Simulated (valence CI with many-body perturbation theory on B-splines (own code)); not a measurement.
The numbers below are computed, except where a source is named.
From CI to CI+MBPT in Es68+

Method: relativistic CI+MBPT: three valence electrons over a frozen Dirac-Fock core [Ar] 3d10, a basis of 11 s, 11 p, 9 d, 7 f, 5 g, 2 h, 1 i functions for each j, with the one-electron correlation potential Σ1, the two-electron term Σ2, the three-electron term Σ3, Breit, model QED; selected CI, second order for the rest (own B-spline code, finite nucleus).

The last digits are not significant, and no measured levels were compared; by estimate large intervals hold to a few tenths of a per cent, small ones and those within an open d or f shell to about a per cent.

Each rung adds one term. CI alone is the Dirac-Coulomb CI over the frozen core; QED comes last and gives the full result, which names the levels. Energies are above (4s^2 4p1/2) J=1/2 on the same rung, in × 10³ cm⁻¹.

Levels are named by their leading jj configuration (3d3/2^4 stands for four electrons in 3d with j = 3/2), which in mixed levels can hold well under half, so a name can repeat and another be missing. Letters in brackets count levels of one name in rising energy.

```csv
Level,CI alone,Σ1,Σ2,Σ3,Breit,QED,Full
(4s 4p1/2^2) J=1/2,1374.6,-1.83,-0.46,+0.08,+29.57,-32.25,1369.7
(4s^2 4p3/2) J=3/2,3851.1,+4.92,+2.13,+0.03,-40.96,+1.14,3818.3
(4s 4p1/2 4p3/2) J=3/2 [a],5043.3,+3.06,+6.70,+0.22,-11.98,-30.85,5010.5
(4s 4p1/2 4p3/2) J=5/2,5157.1,+3.08,+3.82,+0.16,-14.09,-30.78,5119.3
(4s 4p1/2 4p3/2) J=3/2 [b],5300.5,+3.03,-0.86,+0.07,-14.06,-29.91,5258.7
(4s 4p1/2 4p3/2) J=1/2,5324.6,+3.11,-4.35,+0.07,-11.94,-30.92,5280.5
(4s^2 4d3/2) J=3/2,5939.4,+1.72,-6.56,+0.03,-44.00,-8.83,5881.8
(4s^2 4d5/2) J=5/2,6680.7,+3.48,-4.50,+0.04,-57.61,-6.21,6615.9
(4p1/2^2 4p3/2) J=3/2,6667.3,+1.20,-2.43,+0.17,+15.00,-61.66,6619.6
(4s 4p1/2 4d3/2) J=3/2 [a],7019.9,-0.23,+4.74,+0.28,-15.56,-40.08,6969.1
(4s 4p1/2 4d3/2) J=5/2,7128.4,-0.22,+2.41,+0.20,-17.81,-39.76,7073.3
(4s 4p1/2 4d3/2) J=1/2,7293.2,-0.20,-5.76,+0.08,-15.58,-39.76,7232.0
(4s 4p1/2 4d3/2) J=3/2 [b],7325.8,-0.12,-6.13,+0.03,-15.58,-40.37,7263.7
(4s 4p1/2 4d5/2) J=5/2 [a],7887.7,+1.62,+0.13,+0.19,-28.59,-38.02,7823.0
(4s 4p1/2 4d5/2) J=7/2,7976.4,+1.67,-1.78,+0.20,-31.50,-37.76,7907.2
(4s 4p1/2 4d5/2) J=5/2 [b],8047.4,+1.64,-2.89,0.00,-29.45,-38.06,7978.7
(4s 4p1/2 4d5/2) J=3/2,8067.1,+1.64,-5.16,+0.06,-27.37,-38.54,7997.7
(4p1/2^2 4d3/2) J=3/2,8600.1,-2.04,-1.95,+0.18,+13.62,-71.76,8538.2
(4s^2 4f5/2) J=5/2,8778.8,+2.81,-4.22,-0.22,-64.26,-8.05,8704.9
(4s 4p3/2^2) J=5/2,8956.2,+7.98,+6.47,+0.16,-53.99,-29.62,8887.2
(4s^2 4f7/2) J=7/2,9027.4,+4.19,-4.61,-0.28,-72.40,-7.39,8946.9
(4s 4p3/2^2) J=1/2,9165.5,+8.02,+1.61,+0.02,-52.25,-29.65,9093.2
(4s 4p3/2^2) J=3/2,9208.1,+8.03,-3.08,+0.03,-53.28,-29.64,9130.1
(4p1/2^2 4d5/2) J=5/2,9451.1,-0.12,-5.90,+0.21,-0.75,-69.43,9375.1
(4s 4p1/2 4f5/2) J=5/2 [a],9975.4,+0.95,0.00,-0.27,-35.25,-39.92,9900.9
(4s 4p1/2 4f5/2) J=7/2,10068,+1.00,-2.64,-0.12,-37.49,-39.95,9988.5
(4s 4p1/2 4f5/2) J=5/2 [b],10122,+1.00,-3.02,-0.49,-35.43,-39.91,10044
(4s 4p1/2 4f5/2) J=3/2,10128,+0.98,-4.18,-0.15,-34.32,-39.92,10050
(4s 4p1/2 4f7/2) J=7/2 [a],10242,+2.34,+0.31,-0.38,-43.32,-39.08,10162
(4s 4p1/2 4f7/2) J=9/2,10337,+2.37,-2.60,-0.18,-46.28,-39.09,10252
(4s 4p1/2 4f7/2) J=7/2 [b],10366,+2.36,-2.66,-0.60,-44.43,-39.16,10281
```

The middle columns are the shifts that each term adds.

**Question.** How does the ionisation energy move along the ladder, and which term matters most?

**Answer.** CI alone 5362.1, + Σ1 5364.5, + Σ2 5364.7, + Σ3 5364.7, + Breit 5354.7, + QED 5354.0 eV. The largest step is Breit, -9.9 eV. NIST lists 5350 ± 50 eV (theoretical).

Run time: the calculation behind this took 2.1 min (wall time) on one thread of Arm Neoverse V1. The host was shared, so the time is rough.
